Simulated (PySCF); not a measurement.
**Distorted geometries of Tl(CH3)2I**

Tl(CH3)2I (singlet). PySCF 2.14.0, RKS PBE0, Tl def2-SVP with ECP60, C def2-SVP, H def2-SVP, I def2-SVP with ECP28; non-relativistic Hamiltonian with scalar-relativistic core potentials where named; density fitting; no spin-orbit coupling. Relaxed geometry:

```xyz
10

Tl    0.6354    1.1011   -0.3401
C     2.7420    0.5401   -0.4299
H     3.0776    0.6241   -1.4730
H     3.3330    1.2148    0.2037
H     2.8253   -0.4973   -0.0856
C    -0.9045    2.6443   -0.4300
H    -0.9997    2.9768   -1.4730
H    -1.8444    2.1972   -0.0857
H    -0.6161    3.4935    0.2037
I    -0.7631   -1.3225    0.0612
```

Task: Order these distorted geometries by energy above the relaxed one, lowest first.
A.
```xyz
10

Tl    0.6232    1.1254   -0.2387
C     2.7435    0.4146   -0.4798
H     3.0607    0.6722   -1.4484
H     3.3787    1.2109    0.2731
H     2.9771   -0.5071    0.0084
C    -0.9434    2.6039   -0.3315
H    -1.0000    3.0530   -1.5643
H    -1.9091    2.1829   -0.2630
H    -0.6817    3.4892    0.2682
I    -0.7637   -1.2728   -0.0728
```
B.
```xyz
10

Tl    0.6428    1.1445   -0.3085
C     2.7246    0.5581   -0.4291
H     3.0524    0.5793   -1.4979
H     3.3088    1.1723    0.2104
H     2.8271   -0.4720   -0.1076
C    -0.8712    2.6334   -0.3546
H    -0.9556    2.9611   -1.4769
H    -1.8406    2.2033   -0.0874
H    -0.6350    3.4956    0.2110
I    -0.7681   -1.3034   -0.0082
```
C.
```xyz
10

Tl    0.5934    1.1364   -0.3207
C     2.7401    0.5695   -0.4584
H     3.0512    0.6214   -1.4802
H     3.3771    1.2243    0.1736
H     2.6981   -0.5292   -0.0856
C    -0.8829    2.6787   -0.3005
H    -0.9617    2.9217   -1.4820
H    -1.8599    2.1854   -0.1125
H    -0.5165    3.5613    0.1814
I    -0.7534   -1.3973    0.0362
```

Result: B (0.19 eV), C (0.47 eV), A (1.30 eV).

Task: Which forces (eV/Å) act in the one that lies 0.19 eV up?

Result: 
```
Tl   0.33 -0.54  0.10
C   -0.46 -0.80 -1.43
H   -0.11  0.34  0.62
H    0.85  0.97  0.56
H   -0.19 -0.49  0.24
C   -0.96 -0.16 -3.07
H    0.17 -0.50  1.83
H   -0.01 -0.08  0.20
H    0.36  1.18  0.92
I    0.03  0.07  0.02
```
Forces carry noise of the integration grid, about 0.01 to 0.03 eV/Å.

No frequency check is given that shows the relaxed geometry to be a minimum.

Run times: 5 timed runs behind this (inputs of 10 atoms) took 6 s to 3 min of wall time each (median 6.8 s), on 2 threads of Arm Neoverse V1. The hosts were shared, so the times are rough.
